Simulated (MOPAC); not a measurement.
Job for MOPAC: PM3 on CH7BO (SMILES BC.O), a point of a bond scan (R = 2.105 Å).

```
PM3 1SCF PRECISE CHARGE=0 THREADS=1
CH7BO

B      0.67230456 1    -0.24457985 1    -0.23167680 1
H      1.80217106 1    -1.53043234 1     0.99340097 1
H      1.32603407 1     0.52453290 1    -0.89494853 1
C     -0.64248602 1    -0.83071409 1    -0.90081973 1
H     -1.27088099 1    -0.07313833 1    -1.38419895 1
H     -1.26912320 1    -1.39563636 1    -0.20494978 1
H     -0.34904936 1    -1.52575781 1    -1.69518252 1
O      0.04800893 1     0.85380800 1     1.02715023 1
H     -0.45284351 1     1.56013533 1     0.59703885 1
H      0.80724234 1     1.26593675 1     1.45997373 1
```

Output:

```
*******************************************************************************
 **                                                                           **
 **                              MOPAC v23.2.5                                **
 **                                                                           **
 *******************************************************************************
 ** MOPAC's Digital Object Identifier: https://doi.org/10.5281/zenodo.6511958 **
 **                                                                           **
 ** Please cite the open-source release paper for use of this MOPAC version:  **
 ** J. E. Moussa and J. J. P. Stewart (2026)                                  **
 ** MOPAC: An open-source semiempirical molecular orbital program             **
 ** J. Open Source Softw., 11(119), 8025, https://doi.org/10.21105/joss.08025 **
 *******************************************************************************

                              PM3 CALCULATION RESULTS

 *******************************************************************************
 *  PM3        - The PM3 Hamiltonian to be used
 *
 *
 *
 *                 CHARGE ON SYSTEM = 0
 *
 *
 *
 *  PRECISE    - TIGHTER CRITERIA TO BE USED
 *  1SCF       - DO 1 SCF AND THEN STOP
 *  THREADS=1  - MULTI-THREADING NOT USED
 *  T=         - A TIME OF 172800.0 SECONDS REQUESTED
 *  DUMP=N     - RESTART FILE WRITTEN EVERY 7200.0 SECONDS REQUESTED
 *******************************************************************************
PM3 1SCF PRECISE CHARGE=0 THREADS=1
 CH7BO

   ATOM   CHEMICAL          X               Y               Z
  NUMBER   SYMBOL      (ANGSTROMS)     (ANGSTROMS)     (ANGSTROMS)

     1       B          0.67230456  *  -0.24457985  *  -0.23167680  *
     2       H          1.80217106  *  -1.53043234  *   0.99340097  *
     3       H          1.32603407  *   0.52453290  *  -0.89494853  *
     4       C         -0.64248602  *  -0.83071409  *  -0.90081973  *
     5       H         -1.27088099  *  -0.07313833  *  -1.38419895  *
     6       H         -1.26912320  *  -1.39563636  *  -0.20494978  *
     7       H         -0.34904936  *  -1.52575781  *  -1.69518252  *
     8       O          0.04800893  *   0.85380800  *   1.02715023  *
     9       H         -0.45284351  *   1.56013533  *   0.59703885  *
    10       H          0.80724234  *   1.26593675  *   1.45997373  *



          CARTESIAN COORDINATES

    NO.       ATOM           X           Y           Z

     1         B          0.6723     -0.2446     -0.2317
     2         H          1.8022     -1.5304      0.9934
     3         H          1.3260      0.5245     -0.8949
     4         C         -0.6425     -0.8307     -0.9008
     5         H         -1.2709     -0.0731     -1.3842
     6         H         -1.2691     -1.3956     -0.2049
     7         H         -0.3490     -1.5258     -1.6952
     8         O          0.0480      0.8538      1.0272
     9         H         -0.4528      1.5601      0.5970
    10         H          0.8072      1.2659      1.4600

  H: (PM3): J. J. P. STEWART, J. COMP. CHEM. 10, 209 (1989).
  B: (PM3): J. J. P. STEWART, J. MOL. MOD., 10, 155-164 (2004)
  C: (PM3): J. J. P. STEWART, J. COMP. CHEM. 10, 209 (1989).
  O: (PM3): J. J. P. STEWART, J. COMP. CHEM. 10, 209 (1989).

           Empirical Formula: C H7 O B  =    10 atoms



      MOLECULAR POINT GROUP   :   C1


      RHF CALCULATION, NO. OF DOUBLY OCCUPIED LEVELS = 10


 -------------------------------------------------------------------------------
 PM3 1SCF PRECISE CHARGE=0 THREADS=1
 CH7BO



     1SCF WAS SPECIFIED, SO BFGS WAS NOT USED
     SCF FIELD WAS ACHIEVED


                              PM3 CALCULATION
                                                       MOPAC v23.2.5 Linux




          FINAL HEAT OF FORMATION =         24.23709 KCAL/MOL =     101.40796 KJ/MOL


          COSMO AREA              =        101.87 SQUARE ANGSTROMS
          COSMO VOLUME            =         83.33 CUBIC ANGSTROMS

          IONIZATION POTENTIAL    =          9.045522 EV
          HOMO LUMO ENERGIES (EV) =         -9.046  1.162
          NO. OF FILLED LEVELS    =         10
          MOLECULAR WEIGHT        =         45.8757         POINT GROUP:  C1

          MOLECULAR DIMENSIONS (Angstroms)

            Atom       Atom       Distance
            H    10    H     7     4.36870
            H     5    H     2     3.82919
            H     3    H     6     2.96373


          SCF CALCULATIONS        =          1





   ATOM   CHEMICAL          X               Y               Z
  NUMBER   SYMBOL      (ANGSTROMS)     (ANGSTROMS)     (ANGSTROMS)

     1       B          0.67230456  *  -0.24457985  *  -0.23167680  *
     2       H          1.80217106  *  -1.53043234  *   0.99340097  *
     3       H          1.32603407  *   0.52453290  *  -0.89494853  *
     4       C         -0.64248602  *  -0.83071409  *  -0.90081973  *
     5       H         -1.27088099  *  -0.07313833  *  -1.38419895  *
     6       H         -1.26912320  *  -1.39563636  *  -0.20494978  *
     7       H         -0.34904936  *  -1.52575781  *  -1.69518252  *
     8       O          0.04800893  *   0.85380800  *   1.02715023  *
     9       H         -0.45284351  *   1.56013533  *   0.59703885  *
    10       H          0.80724234  *   1.26593675  *   1.45997373  *

                             CARTESIAN COORDINATES

   1    B        0.672304560    -0.244579850    -0.231676800
   2    H        1.802171060    -1.530432340     0.993400970
   3    H        1.326034070     0.524532900    -0.894948530
   4    C       -0.642486020    -0.830714090    -0.900819730
   5    H       -1.270880990    -0.073138330    -1.384198950
   6    H       -1.269123200    -1.395636360    -0.204949780
   7    H       -0.349049360    -1.525757810    -1.695182520
   8    O        0.048008930     0.853808000     1.027150230
   9    H       -0.452843510     1.560135330     0.597038850
  10    H        0.807242340     1.265936750     1.459973730


           Empirical Formula: C H7 O B  =    10 atoms



      MOLECULAR POINT GROUP   :   C1


                  EIGENVALUES
 -39.68413 -30.06445 -19.65959 -18.81763 -17.26389 -14.54213 -13.64616 -12.75497
 -11.63633  -9.04552   1.16174   1.86519   3.23242   3.34827   4.63319   4.69174
   5.00545   5.06562   5.43217


              NET ATOMIC CHARGES AND DIPOLE CONTRIBUTIONS

  ATOM NO.   TYPE          CHARGE      No. of ELECS.   s-Pop       p-Pop
    1          B          -0.158450        3.1584     1.11749     2.04095
    2          H          -0.094436        1.0944     1.09444
    3          H          -0.021211        1.0212     1.02121
    4          C          -0.181403        4.1814     1.11845     3.06296
    5          H           0.038897        0.9611     0.96110
    6          H           0.050615        0.9494     0.94938
    7          H           0.069578        0.9304     0.93042
    8          O          -0.134274        6.1343     1.70360     4.43067
    9          H           0.209149        0.7909     0.79085
   10          H           0.221535        0.7785     0.77847
 DIPOLE           X         Y         Z       TOTAL
 POINT-CHG.    -1.194     3.052     1.218     3.496
 HYBRID        -0.264     0.842    -0.072     0.885
 SUM           -1.458     3.893     1.145     4.312


          ATOMIC ORBITAL ELECTRON POPULATIONS

     Atom    s        px        py        pz
    1  B   1.11749   0.78837   0.65779   0.59479
    2  H   1.09444
    3  H   1.02121
    4  C   1.11845   1.02853   1.01915   1.01527
    5  H   0.96110
    6  H   0.94938
    7  H   0.93042
    8  O   1.70360   1.41705   1.39032   1.62330
    9  H   0.79085
   10  H   0.77847

 **********************
 *                    *
 * JOB ENDED NORMALLY *
 *                    *
 **********************




 == MOPAC DONE ==
```

The run finished.

Cost: very roughly 0.020 core-seconds.
